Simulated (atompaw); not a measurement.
# Pseudopotential generation for polonium: PAW (atompaw), PBEsol, scalar-relativistic.

```json
{"Element": "Po", "Generator": "atompaw 4.2.0.5", "Type": "PAW", "Functional": "PBEsol", "Relativity": "scalar-relativistic", "Frozen core": "[Xe] 4f14 5d10", "Valence charge": "6", "Reference configuration": "6s2 6p3 (charge +1)", "Partial waves": "6s (bound): rc 2.30 bohr; 6s channel at 1.15 Ry: rc 1.60 bohr; 6p (bound): rc 2.30 bohr; 6p channel at -0.35 Ry: rc 2.30 bohr", "Local potential": "ultrasoft scheme with l = 2 at -0.5 Ry, radius 1.60 bohr", "Core correction": "smooth core density matched at 1.50 bohr", "Augmentation charge": "besselshape compensation charge, radius 2.25 bohr; PAW radius 2.30 bohr; waves and projectors: modrrkj vanderbiltortho"}
```

All-electron outer shells of the reference configuration (PBEsol, scalar-relativistic, ld1.x):

```tsv
shell	level (eV)	outermost node (bohr)	outermost maximum (bohr)
6s	-25.06	0.96	1.77
6p	-13.02	1.10	2.24
```

(1) Is a potential produced?

Answers

(1) No. atompaw 4.2.0.5 stopped with "atompaw: The overlap operator has at least one negative eigenvalue!": the overlap operator built from these waves and projectors is not positive definite.

Run time: the atompaw run behind this lasted 11 s of wall time on one thread (processor not recorded).
